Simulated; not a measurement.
Someone meant to run HF/def2-TZVP on HIn, triplet, geometry from GFN2-xTB (such geometries of metal compounds can be far from the true shape) (the spin is typed, not shown lowest) (core potentials on In).

Here is a job for the program.
Input:
```yaml
crystal:
  periodic: [false, false, false]
  atoms:
    - {symbol: In, position_ang: [-0.00000000, -0.00000000, -0.03944113]}
    - {symbol: H, position_ang: [0.00000000, 0.00000000, 1.93261555]}
basis:
  gaussian:
    orbitals: def2-TZVP
hamiltonian:
  xc: hf
```

Output, abridged:

```
Functional definition: HF
588 factors; their error is unknown
mean field evaluation 1: about -5163.4078 eV, gradient 7.8e0 eV
mean field evaluation 2: about -5163.7862 eV, gradient 3.4e0 eV
mean field evaluation 4: about -5163.8246 eV, gradient 2.7e-1 eV
mean field evaluation 8: about -5164.0408 eV, gradient 1.4e-1 eV
mean field -5164.04079635 eV, -189.7749989533 hartree, gradient 1.2e-5 eV, S^2 0.000000; 0 other end points of the search recorded, 0 dependent functions left out
reference -5164.04079635 eV, -189.7749989533 hartree; 11, 11 occupied and 45, 45 virtual orbitals, 588 factors
Total energy: -5164.04079635 eV, -189.7749989533 hartree
```

Q: Diagnose this run.

A: The magnetization block was left out for an open shell. The run ends without an error, but with the wrong result: -189.77500 Eh against -189.72133 Eh for the correct input (-33.68 kcal/mol). Signs: <S^2> 0.00 in place of 2.05. Mend: spin_polarized with the unpaired electrons.
```diff
   xc: hf
+magnetization: {spin_polarized: true, initial_magnetization: 2}
```
